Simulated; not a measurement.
Results of a calculation; reference values are marked as such.
Sr4+, 34 electrons, occupied as [Ar] 3d10 4s2 4p4.

Code: a radial shooting solver on a logarithmic mesh with Libxc functionals. Model: scalar-relativistic Kohn-Sham, r2SCAN, spin-polarised, spherical densities, finite nucleus; open shells are filled with parallel spins first (spin-orbit coupling, left out, can overturn this in heavy ions); meta-GGA in the generalised Kohn-Sham scheme; Fermi nuclear charge, rms radius 4.224 fm.

Energy parts (hartree):
| part | energy |
|---|---|
| total | -3175.70407 |
| kinetic | 3256.88675 |
| electron-nucleus | -7589.36418 |
| Hartree | 1260.76662 |
| exchange-correlation | -103.99325 |

Orbitals (lengths in bohr, moments of r in powers of bohr):
orbital	occ.	eigenvalue (hartree)	<1/r>
1s up	1	-588.9093	38.99
1s down	1	-588.8951	38.99
2s up	1	-81.66872	8.720
2s down	1	-81.66562	8.720
2p up	3	-72.68656	8.498
2p down	3	-72.67580	8.497
3s up	1	-14.29160	2.928
3s down	1	-14.28007	2.927
3p up	3	-11.35858	2.768
3p down	3	-11.34422	2.768
3d up	5	-6.53328	2.510
3d down	5	-6.51558	2.513
4s up	1	-3.18587	1.030
4s down	1	-3.06481	1.029
4p up	3	-2.44227	0.9202
4p down	1	-2.32526	0.9159

The highest occupied level is 4p down at -63.274 eV. The density falls to 0.001 e/bohr^3 at r = 2.98 bohr. The spin density at the nucleus is 0.1782 e/bohr^3 (1s -0.8438, 2s 0.3971, 3s 0.8315, 4s -0.2065). Spin moment in Bohr magnetons: 2. For comparison, the ionisation energy in NIST's Atomic Spectra Database is 71 eV (semi-empirical). In exact Kohn-Sham theory the highest level is minus the ionisation energy, but local and semilocal functionals leave it too shallow, through self-interaction and a potential that decays too fast; potentials with the right tail come closer. The electron density at the nucleus is 6.195e+04 e/bohr^3 (large components only). Summed over all electrons, <r^2> = 18.75 bohr^2, which gives a Langevin (diamagnetic) susceptibility term of -14.8 x 10^-6 cm^3/mol.

The calculation behind this took 0.2 s of wall time on one thread (processor not recorded).
